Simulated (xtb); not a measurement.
xtb input:

```bash
xtb mol.xyz --gfn 2 --sp --chrg -1 --uhf 1
```
mol.xyz:
```
2

Si    -0.00000000    -0.00000000    -1.08888770
S      0.00000000     0.00000000     0.95277674
```

Task: Which total energy does the run end on?

Result: -5.09369 Eh (GFN2-xTB).
